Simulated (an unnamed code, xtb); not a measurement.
One start, two levels: [SiH2(Me)2]+ (intended: bonds 6 C–H, 2 C–Si, 2 H–Si), every atom displaced at random, sigma 0.40 A.

```xyz
11

Si     0.3379    -0.4060    -0.9085
C     -0.2399     0.8979    -0.9931
C      0.1119    -0.8346     0.8105
H      1.9247     0.5722    -1.5203
H      0.0051    -1.5703    -1.2562
H     -1.4695     1.3922    -0.0577
H     -0.5854     1.0024    -2.0511
H     -0.2206     1.7466     0.2491
H      1.0567    -1.4076     1.0302
H     -0.9453    -0.8397     2.9177
H      0.0243    -0.5531     1.7794
```
Charge +1, spin multiplicity 2.

With GFN2-xTB (xtb) the first stationary point (minimum) lies 405.9 kcal/mol below the start; the intended bonds are there; point group C2.

### Question
What does B3LYP (VWN5)/def2-TZVP, unrestricted as run in the unnamed code give from the same start?

### Answer
A different structure: the first stationary point (minimum of the loosely bound pieces) lies 333.7 kcal/mol below the start; it ends as a complex of C2H7Si + H (closest contact H10···H11 2.5 Å, total charge +1); point group C1 (close to Cs).
Distances (Å): Si1–C2 1.822, Si1–C3 1.821, Si1–H4 1.473, C2–H6 1.089, C2–H7 1.098, C2–H8 1.098, C3–H5 1.097, C3–H9 1.099, C3–H11 1.090; angles (°): C2–Si1–C3 125.7, C2–Si1–H4 117.1, C3–Si1–H4 117.2, Si1–C2–H6 113.4, Si1–C2–H7 109.0, Si1–C2–H8 109.1, H6–C2–H7 109.6, H6–C2–H8 109.8, H7–C2–H8 105.7, Si1–C3–H5 109.3, Si1–C3–H9 108.8, Si1–C3–H11 113.3, H5–C3–H9 105.7, H5–C3–H11 109.9 (the first ones only); closest contact between the pieces: H10···H11 2.53. GFN2-xTB: This xTB method has no spin polarisation; the multiplicity only sets the occupations.
B3LYP (VWN5): Another start of this set ends 21.1 kcal/mol lower at this level (CH5Si + CH3, closest contact Si···C 2.27 Å; Cs).
B3LYP (VWN5): <S²> = 0.75.
B3LYP (VWN5): Which piece holds the charge and spin is not read from the run.
B3LYP (VWN5): Distances between the pieces and their soft modes are only loosely converged. Bonds are judged by distance (1.2 times the sum of covalent radii, 1.32 for bridging hydrogen, 1.5 where pieces are held stiffly; atoms across a flat four-ring of two O, N, S or halogen bridges, and doubly bridged s-block atoms, are not joined).
